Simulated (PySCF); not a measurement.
A PySCF script (with the pyscf-properties extension) for the NMR shieldings of `C(#C[SiH3])[Si@@H](Br)CCl`, C₃H₆BrClSi₂, on a GFN2-xTB geometry:

```python
import basis_set_exchange as bse
import numpy as np
from pyscf import gto, dft
from pyscf.prop import nmr

atoms = """
Si    3.276688   -0.243409   -0.117957
C     1.472524    0.163395    0.042680
C     0.295280    0.426924    0.149752
Si   -1.485986    0.866406    0.283752
Br   -1.933595    2.354603   -1.323401
C    -2.569987   -0.648491   -0.113042
Cl   -2.366734   -1.864025    1.185106
H     3.939898    0.945600   -0.652771
H     3.384716   -1.383237   -1.029160
H     3.761418   -0.577101    1.222678
H    -1.858138    1.496473    1.540462
H    -2.290391   -1.132544   -1.047734
H    -3.630080   -0.404108   -0.158095
"""
names = dict.fromkeys(["Si", "C", "Br", "Cl", "H"], "pcSseg-1")
basis = {el: gto.basis.parse(bse.get_basis(n, elements=[el], fmt="nwchem")) for el, n in names.items()}
mol = gto.M(atom=atoms, basis=basis, charge=0, verbose=0)
mf = dft.RKS(mol, xc="PBE0")
mf.grids.level = 2
mf.grids.alignment = dft.numint.BLKSIZE   # the property module wants whole blocks of grid points
mf.conv_tol = 1e-9
mf.kernel()

calc = nmr.RKS(mf)   # GIAO
C = mf.mo_coeff
Co = C[:, mf.mo_occ > 0]
resp = mf.gen_response(singlet=True, hermi=2)
def vind(x):   # induced exchange potential for any number of trial vectors
    d = np.einsum("pi,xij,qj->xpq", C, 2 * x.reshape(-1, C.shape[1], Co.shape[1]), Co, optimize=True)
    return np.einsum("xpq,pi,qj->xij", resp(d - d.transpose(0, 2, 1)), C, Co, optimize=True).ravel()
mo1, _ = nmr.rhf.solve_mo1(calc, with_cphf=vind)
sigma = calc.kernel(mo1)
for i, s in enumerate(sigma):   # ppm
    w = np.linalg.eigvalsh((s + s.T) / 2)
    print("%2d %-2s iso %8.1f  s11 %8.1f  s22 %8.1f  s33 %8.1f" % (i, mol.atom_pure_symbol(i), w.mean(), *w))
```

Task: What does it print?

Result: 
```
 0 Si iso    446.7  s11    442.0  s22    442.2  s33    455.8
 1 C  iso     69.3  s11    -25.4  s22    -23.0  s33    256.2
 2 C  iso     72.0  s11    -28.4  s22    -21.6  s33    266.1
 3 Si iso    382.7  s11    367.0  s22    375.3  s33    405.8
 4 Br iso   2617.0  s11   2426.0  s22   2571.4  s33   2853.7
 5 C  iso    150.5  s11    127.9  s22    138.1  s33    185.6
 6 Cl iso    926.7  s11    822.1  s22    856.9  s33   1101.1
 7 H  iso     27.4  s11     23.7  s22     26.1  s33     32.4
 8 H  iso     27.5  s11     23.8  s22     26.2  s33     32.4
 9 H  iso     27.4  s11     23.8  s22     26.0  s33     32.5
10 H  iso     26.4  s11     22.4  s22     24.9  s33     31.9
11 H  iso     28.4  s11     23.0  s22     28.5  s33     33.6
12 H  iso     28.5  s11     21.8  s22     29.4  s33     34.4
```

These numbers come from an equivalent density-fitted implementation of the same equations, which agrees with the script to about 0.01 ppm for H and up to a few tenths of a ppm for heavy atoms, so last digits may differ.

Relativistic effects, spin–orbit coupling among them, are left out; they matter for Br and for the light atoms bonded to it.

Size and cost of the density-fitted run: 194 basis functions, 67 s wall time on 1 thread of an Arm Neoverse N1, shared host; peak memory 0.81 GiB.
